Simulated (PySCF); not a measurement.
H2BN, triplet, geometry from GFN2-xTB (a higher spin typed on purpose: for a closed-shell molecule this is an excited state), atoms displaced at random by about 0.08 Å a coordinate.

The PySCF input:
```python
from pyscf import gto, scf, dft

mol = gto.Mole()
mol.atom = '''
    B     0.773846   -0.113003    0.452496
    N    -0.439504    0.059536   -0.148286
    H     1.514471    0.100397   -0.427912
    H    -0.787194    0.561201   -0.889834
'''
mol.basis = 'def2-svp'
mol.charge = 0
mol.spin = 2
mol.verbose = 4
mol.build()

mf = dft.UKS(mol)
mf.xc = 'pbe0'
mf.kernel()
g = mf.nuc_grad_method()
grad = g.kernel()
```

Task: What does this run give for the number of basis functions, nuclear repulsion energy, Mulliken (on the basis functions themselves) charges in atom order, <S^2>?

Result: 
```
Quantity                                                                                           Result
------------------------------------------------------------------  -------------------------------------
number of basis functions                                                                              38
nuclear repulsion energy                                                                       23.0065 Eh
Mulliken (on the basis functions themselves) charges in atom order  B1 -0.09, N2 -0.02, H3 -0.02, H4 0.13
<S^2>                                                                                               2.003
```

These values belong to the state on which the SCF converged, which isn't shown to be the lowest.
